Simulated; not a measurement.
The numbers below are computed, except where a source is named.
Q: The mean radii <r> (bohr) of the occupied orbitals of an atom or ion are listed with their occupations. Code: a radial shooting solver on a logarithmic mesh with Libxc functionals. Model: scalar-relativistic Kohn-Sham, LB94 model potential, spin-polarised, spherical densities, finite nucleus; Fermi nuclear charge, rms radius of each element as measured or else 0.836 A^(1/3) + 0.57 fm.

orbital  occ.      <r>
1s          2  0.01478
2s          2  0.06211
2p          6  0.05706
3s          2   0.1601
3p          6   0.1630
3d         10   0.1478
4s          2   0.3484
4p          6   0.3721
4d         10   0.3854
4f         14   0.3817
5s          2   0.6831

Name the element and its charge. Open shells, if any, are filled with parallel spins first.

A: Z = 87, francium, charge +25: Fr25+ in [Kr] 4d10 4f14 5s2. The 1s radius gives Z: for a bare nucleus <r> = (2 gamma + 1)/(2Z) with gamma = sqrt(1 - (Z/c)^2), 0.01463 bohr for Z = 87, and screening makes it slightly larger (0.01478 here). The occupations add up to 62, and the charge is Z minus that.

The run behind this took 0.32 s of wall time on one thread (processor not recorded).
